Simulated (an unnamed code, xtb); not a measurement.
Final energies of C2H12Si3 (drawn as C[C@H]([SiH3])[SiH2][SiH3]), multiplicity 1 in kcal/mol relative to the start "positions of C1 and Si5 exchanged", each level at its own relaxed geometry (xtb for GFN2-xTB, else the unnamed code in def2-TZVP; the unnamed code runs restricted). A star marks a level that ends at another structure (bonds, symmetry or shape) than PBE0. An optimiser finds the nearest stationary point, so a lower structure may exist.

The structure taken as zero, at PBE0/def2-TZVP:

```xyz
17

C      2.5716     0.2093     0.2091
C     -0.5017    -0.2278     0.3787
Si    -2.0855     0.7272     0.6813
Si     0.8835     0.9274    -0.1527
Si    -0.7735    -1.6023    -0.8638
H     -1.5324    -1.0803    -2.0321
H     -1.5472    -2.7176    -0.2551
H      0.5197    -2.1511    -1.3601
H     -0.2085    -0.6893     1.3306
H     -1.9858     1.5195     1.9361
H     -3.2553    -0.1884     0.7936
H     -2.3335     1.6581    -0.4522
H      0.7376     1.1872    -1.6134
H      0.7389     2.2372     0.5476
H      2.7092    -0.7482    -0.2983
H      2.7060     0.0504     1.2818
H      3.3567     0.8888    -0.1311
```
Charge 0, spin multiplicity 1.

Some of these ends are very flat (a mode under 20 cm⁻¹), so their symmetry is not resolved and earns no star.

| start | ends at PBE0 as | GFN2-xTB | PBE | PBE0 |
|---|---|---|---|---|
| bond C1-C2 stretched by 1.4 A | same bonds (C1) | 2.6 | 12.4 | 13.9 |
| positions of C1 and Si5 exchanged | C[SiH2]C([SiH3])[SiH3] (C1) | 0.0 | 0.0 | 0.0 |
| H16 moved onto Si3 | complex of C2H8Si + H4Si2 (closest contact Si···H 2.2 Å) (C1) | 71.0* | 48.0* | 63.3 |

* H16 moved onto Si3, GFN2-xTB: lost Si–H; formed Si–H (bonds: 1 C–C, 4 C–H, 2 C–Si, 8 H–Si, 1 Si–Si) (C1).
* H16 moved onto Si3, PBE: complex of C2H8Si2 + H4Si (closest contact H···H 2.8 Å), CC1[SiH2][SiH2]1.[SiH4] (C1).

H16 moved onto Si3 at PBE0: Distances between the pieces and their soft modes are only loosely converged.
